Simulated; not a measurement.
Gas-phase electronic energies from the program, PBE0-D4/def2-TZVP geometries. CBS: MP2 limit from def2 TZ/QZ plus the TZ coupled-cluster correction, frozen cores. This one scheme is used for every species. DFT in def2-TZVPP. B3LYP here is the variant with VWN-RPA as its local correlation; programs differ in this. def2 core potentials past Kr. For Te outer-core shells are correlated without core-valence functions, which leaves a few kJ/mol of doubt a bond. Each species was taken in one conformer, which may not be the lowest. Close contacts that the SMILES don't draw, and that count in the energies: Te···B 2.46 Å in `BC[Te][SiH3]`.

Consider the formal exchange of groups at a Te–C bond: `BC[Te][SiH3]` + `[CH3][AlH2]` → `[CH3][AlH][Te][SiH3]` + `BC`.

`BC[Te][SiH3]`:

Z-matrix (Å, degrees):
```
B
Te 1 2.461
C 1 1.542 2 61.9
H 1 1.198 2 104.6 3 115.6
H 1 1.197 2 107.0 3 -115.6
Si 2 2.502 1 95.9 3 89.1
H 3 1.087 1 121.8 2 -104.5
H 3 1.087 1 121.2 2 102.1
H 6 1.482 2 109.3 1 13.0
H 6 1.484 2 106.7 1 133.1
H 6 1.485 2 110.2 1 -107.8
```

`[CH3][AlH2]`:

Cartesian coordinates in Å:
```
C 0.684 0.564 -0.124
Al -0.817 -0.658 0.117
H 0.364 1.599 -0.273
H 1.311 0.556 0.776
H 1.329 0.276 -0.958
H -2.186 -0.146 0.743
H -0.684 -2.191 -0.282
```

`[CH3][AlH][Te][SiH3]`:

```xyz
11

C    -0.301   -1.710    0.330
Al   -1.308   -0.247    1.131
Te   -0.828    2.186    0.621
Si    1.030    1.650   -0.954
H     0.218   -2.274    1.112
H    -0.986   -2.409   -0.161
H     0.442   -1.393   -0.404
H    -2.492   -0.489    2.156
H     0.548    0.831   -2.096
H     1.554    2.941   -1.466
H     2.123    0.916   -0.268
```

`BC`:

Z-matrix (Å, degrees):
```
C
B 1 1.548
H 1 1.091 2 115.2
H 1 1.105 2 103.3 3 -114.8
H 1 1.091 2 115.2 3 130.4
H 2 1.199 1 120.9 3 -157.0
H 2 1.199 1 120.9 3 26.7
```

(1) Is it downhill or uphill in electronic energy at CCSD(T)/CBS, and by how much? (Best estimate.)

(2) What do these levels give: B3LYP-D4, B2PLYP, HF/def2-TZVPP, MP2/def2-TZVPP, SCS-MP2/def2-TZVPP, MP2/def2-QZVPP? (Estimate.)

Largest T1 diagnostic among the species: 0.012.

Answers

(1) Computed: Downhill: ΔE = -125.3 kJ/mol.

(2) The program gave: B3LYP-D4 -128.7, B2PLYP -130.6, HF/def2-TZVPP -164.3, MP2/def2-TZVPP -124.9, SCS-MP2/def2-TZVPP -127.1, MP2/def2-QZVPP -124.2 kJ/mol.

In def2-TZVPP, CCSD(T) changes the Hartree–Fock value by +38.8 kJ/mol (the triples alone add +6.9 kJ/mol) and MP2 changes it by +39.4 kJ/mol. From PBE to PBE0 (25 % exact exchange), in def2-TZVPP and without D4, ΔE moves by −10.6 kJ/mol. The D4 term adds +3.5 kJ/mol with B3LYP and +1.3 kJ/mol with PBE0; it sums over pairs of atoms, weighted by their polarisabilities, and B3LYP, whose exchange is more repulsive, gets the larger term.

Wall-clock times of runs on species here (7 to 11 atoms): PBE0-D4/def2-TZVPP single point (4 runs), 1.2 to 5.5 s each on 2 to 4 threads; B3LYP-D4/def2-TZVPP single point (4 runs), 1.7 to 8 s each on 2 to 4 threads; PBE0-D4/def2-TZVP relaxation (4 runs), 4.3 to 31 s each on 2 to 4 threads; PBE0-D4/def2-TZVP vibrational analysis (3 runs), 36 s to 2.2 min each on 2 to 4 threads; CCSD(T)/def2-TZVPP single point (4 runs), 6 s to 4.3 min each on 2 to 4 threads; CCSD(T)/def2-QZVPP single point (2 runs), 6.5 s to 6.2 min each on 2 threads, plus one NVIDIA H100 GPU for one of the runs. They ran on Arm Neoverse V1 or Arm Neoverse V2 (where recorded). Some hosts and some GPUs were shared, and the program was a development build.
